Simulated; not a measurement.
One geometry of AlCl2(NCO) (AlCNCl2O), several levels of theory.

```yaml
crystal:
  periodic: [false, false, false]
  atoms:
    - {symbol: Al, position_ang: [0.569226, 0.983524, -0.000862]}
    - {symbol: Cl, position_ang: [2.659700, 0.975550, 0.036168]}
    - {symbol: Cl, position_ang: [-0.477140, 2.793263, -0.038752]}
    - {symbol: N, position_ang: [-0.315336, -0.543019, 0.000018]}
    - {symbol: C, position_ang: [-0.922976, -1.594089, 0.001202]}
    - {symbol: O, position_ang: [-1.513464, -2.615239, 0.002215]}
basis:
  gaussian: {orbitals: def2-TZVP, initial_orbitals: start.molden}
hamiltonian: {xc: lda}
scf: {omitted_lower_state_checks: [starts]}
output: {orbitals: {seedname: orbitals}}
```

The file start.molden holds the orbitals of an earlier run on this structure, at another level or in another basis.

```sh
$ dft run in.yaml --threads 4 --pin off --events-out ev --progress --plain --max-ram 4787MiB
```

Output, abridged:

```
Functional definition: SPW92
1257 factors; their error is unknown
mean field evaluation 1: about -36079.0248 eV, gradient 4.3e1 eV
mean field evaluation 2: about -36079.5702 eV, gradient 7.6e-1 eV
mean field evaluation 4: about -36079.5669 eV, gradient 1.7e-1 eV
mean field -36079.56691499 eV, -1325.8996285169 hartree, gradient 2.8e-5 eV, S^2 0.000000; 0 other end points of the search recorded, 0 dependent functions left out
reference -36079.56695319 eV, -1325.8996299208 hartree; 34, 34 occupied and 170, 170 virtual orbitals, 1257 factors
Total energy: -36079.56695319 eV, -1325.8996299208 hartree
Checks for a lower state left out: starts
```

Run time 1.8 s (4 threads of Intel Xeon on a shared host).

As the first input, with `gaussian: {orbitals: STO-3G}`, `hamiltonian: {xc: hf}` (abridged; 0.4 s):

```
Functional definition: HF
mean field -35738.76024784 eV, -1313.3752145062 hartree, gradient 2.5e-5 eV, S^2 0.000000
Total energy: -35738.76024784 eV, -1313.3752145062 hartree
Checks for a lower state left out: starts
```

First input, but with `gaussian: {orbitals: def2-TZVPP, initial_orbitals: start.molden}`, `correlation: {method: ccsd_t}` and without the key `hamiltonian` (abridged; 1.7 min):

```
Functional definition: HF
mean field -36148.27242436 eV, -1328.4245094160 hartree, gradient 1.1e-6 eV, S^2 0.000000
18 core orbitals not correlated: weight in the atoms' cores, before any rotation towards them, 1.000 or more for the frozen orbitals, at most 0.000 for the correlated occupied ones
second order -27.23551555 eV of doubles, -0.00000000 eV of singles
cycle   1  -27.07066832 eV  change    1.6e-1 eV  update   1.3e-1
cycle   2  -27.76099231 eV  change   -6.9e-1 eV  update   4.5e-2
cycle   3  -27.93712200 eV  change   -1.8e-1 eV  update   2.0e-2
cycle   4  -27.92156735 eV  change    1.6e-2 eV  update   4.8e-3
cycle   5  -27.91671335 eV  change    4.9e-3 eV  update   2.0e-3
cycle   6  -27.91739908 eV  change   -6.9e-4 eV  update   5.8e-4
cycle   7  -27.91721196 eV  change    1.9e-4 eV  update   2.0e-4
cycle   8  -27.91711083 eV  change    1.0e-4 eV  update   6.5e-5
cycle   9  -27.91713019 eV  change   -1.9e-5 eV  update   3.1e-5
perturbative correction -1.34311685 eV, -0.0493586339 hartree
Total energy: -36177.53267140 eV, -1329.4998036616 hartree
Checks for a lower state left out: starts
```

The first input with `gaussian: {orbitals: def2-SVP, initial_orbitals: start.molden}`, `hamiltonian: {xc: {name: LC-wPBE, parameters: {omega: 0.3/bohr}}}` (abridged; 1.9 s):

```
Functional definition: LC-wPBE
mean field -36194.61437245 eV, -1330.1275445969 hartree, gradient 9.7e-6 eV, S^2 0.000000
Total energy: -36194.61437246 eV, -1330.1275445973 hartree
Checks for a lower state left out: starts
```

The first input with `hamiltonian: {xc: pbe0, dispersion: d4}` (abridged; 5.5 s):

```
Functional definition: PBE0
mean field -36208.06248518 eV, -1330.6217536240 hartree, gradient 1.3e-5 eV, S^2 0.000000
Total energy: -36208.21914819 eV, -1330.6275108835 hartree
Checks for a lower state left out: starts
```

First input, but with `hamiltonian: {xc: {name: r2SCANh}, dispersion: d4}` (abridged; 7 s):

```
Functional definition: r2SCANh
mean field -36219.49608134 eV, -1331.0419305331 hartree, gradient 1.3e-5 eV, S^2 0.000000
Total energy: -36219.54498436 eV, -1331.0437276859 hartree
Checks for a lower state left out: starts
```

First input, but with `gaussian: {orbitals: def2-SVP, initial_orbitals: start.molden}`, `hamiltonian: {xc: pbe, dispersion: d4}` (abridged; 1.5 s):

```
Functional definition: PBE
mean field -36189.32930098 eV, -1329.9333218027 hartree, gradient 2.6e-5 eV, S^2 0.000000
Total energy: -36189.51053680 eV, -1329.9399820962 hartree
Checks for a lower state left out: starts
```

Geometry: PBE-D4/def2-SVP.

Correlated methods freeze 18 core orbitals.
